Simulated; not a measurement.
Isomers of CH2B2. Isolated molecules, 0 K electronic values unless said otherwise. Strings in code marks are SMILES.

Quantity: electronic energy of isomers of CH2B2 relative to `B=C=B`, in kcal/mol.

Species formed or compared: `B1=CB1` (neutral, multiplicity 1), with this geometry (Å):

```xyz
5

B     -0.3113     1.0856     0.5984
C     -0.8131     0.0180    -0.0774
B      0.7751     0.1503     0.1063
H     -1.3609    -0.7605    -0.5820
H      1.7102    -0.4934    -0.2199
```

Task: Estimate the electronic energy of isomers of CH2B2 relative to `B=C=B` that PBE0/cc-pVTZ // PBE0-D3(BJ)/def2-TZVP returns for this input.

Result: 20.5 kcal/mol.
